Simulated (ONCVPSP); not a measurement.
## As: ONCV pseudisation with PBE, scalar-relativistic reference atom.

```
Element                 : arsenic
Generator               : ONCVPSP 4.0.1
Type                    : optimised norm-conserving Vanderbilt (ONCV)
Functional              : PBE
Relativity              : scalar-relativistic
Frozen core             : [Ar]
Valence charge          : 15
Reference configuration : 3d10 4s2 4p3
Partial waves           : 4s: rc 1.70 bohr, ncon 4, nbas 8, qcut 3.8 1/bohr, 1 projector; 4p: rc 1.75 bohr, ncon 3, nbas 8, qcut 3.9 1/bohr, 1 projector; 3d: rc 0.65 bohr, ncon 4, nbas 9, qcut 22.6 1/bohr, 2 projectors, debl 3.3 Ha; f scattering state at 0.09 Ha: rc 1.85 bohr, ncon 3, nbas 6, qcut 5.2 1/bohr, 2 projectors, debl 0.9 Ha
Local potential         : polynomial inside 0.65 bohr (lpopt 4, dvloc0 0 Ha)
Core correction         : polynomial model core, fcfact 0.4
```

All-electron outer shells of the reference configuration (PBE, scalar-relativistic, ld1.x):

```
shell  level (eV)  outermost node (bohr)  outermost maximum (bohr)
   3s     -190.31                   0.25                      0.52
   3p     -133.68                   0.22                      0.52
   3d      -40.65                      –                      0.47
   4s      -14.49                   0.73                      1.61
   4p       -5.19                   0.78                      2.00
```

Calculated quality:

```json
{
 "Cutoffs needed": "210 Ha and 235 Ha (the cutoffs (Ha) at which the residual kinetic energy of the hardest occupied pseudo-wave falls to 1 and 0.1 mHa per electron)",
 "Ghost test": "ghosts flagged at negative energy: s at -222.3 eV, p at -22.2 eV; GHOST(+) flagged for f at 45.5 eV; a true bound ghost makes a file unfit for plane-wave use",
 "Configuration tests": "3 of 4 tests not solved or not reliable",
 "rms error of d²Exc/dni dnj": "7.39 mHa without and 2.75 mHa with the model core"
}
```

Generation and tests took about 3.3 s on one core of a shared server CPU.
